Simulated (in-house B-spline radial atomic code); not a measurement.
Db⁵⁺. Computed with a B-spline radial atomic code. Model: all-electron spherical atom, spin shells full or empty, radial basis limit, no spin-orbit coupling, Breit or QED, empty-state partial waves extrapolated as (l+1/2)^-4, RPA, G0W0 and static COHSEX of the highest shell as one setting changes (uncorrelated shells keep exact exchange).

Without the two-electron picture change, core correlation of heavy ions comes too large.

Given: element Db; charge 5; filled core Rn; hamiltonian one-electron scalar X2C; mean-field start Hartree-Fock; highest l of empty states 9; nuclear rms radius 5.9599 fm; highest mean-field shell 5f.

Shell: 5f 7 7 (electrons up and down).

```csv
lowest nl shells left uncorrelated,RPA correlation energy (hartree),G0W0 level (eV),G0W0 minus most complete (meV),COHSEX level (eV),linearised minus solved G0W0 (meV)
0,-9.3312,-86.817,0,-91.062,-0.1
1,-8.958,-86.817,0,-91.062,-0.1
2,-8.7162,-86.817,0.2,-91.062,-0.1
3,-8.0361,-86.816,0.7,-91.061,-0.1
4,-7.8295,-86.815,2.1,-91.059,-0.1
5,-7.1824,-86.809,8,-91.055,-0.1
6,?,?,?,?,?
7,-5.9,-86.804,12.5,-91.089,-0.1
8,-5.3331,-86.788,28.4,-91.05,-0.1
9,-4.3338,-86.758,58.7,-90.983,-0.1
10,-2.9067,-86.717,99.8,-90.812,-0.1
11,-2.7627,-86.704,113.4,-90.785,-0.1
12,-2.3005,-86.694,122.7,-90.719,-0.1
13,?,?,?,?,?
14,-1.3117,-87.305,-488.4,-91.323,0
15,-0.76958,-87.662,-845.3,-90.954,0
```

What follows for lowest nl shells left uncorrelated = 13?

RPA correlation energy -1.4729 hartree; G0W0 level -87.239 eV; G0W0 minus most complete -421.7 meV; COHSEX level -91.398 eV; linearised minus solved G0W0 0 meV.

What follows for lowest nl shells left uncorrelated = 6?

RPA correlation energy -6.0865 hartree; G0W0 level -86.809 eV; G0W0 minus most complete 8 meV; COHSEX level -91.101 eV; linearised minus solved G0W0 -0.1 meV.

Time and hardware: 16 timed runs behind this took 1.3 to 6.2 s of wall time each (median 3.6 s), on one thread of Arm Neoverse V1. The hosts were shared with other jobs, which can slow a run.
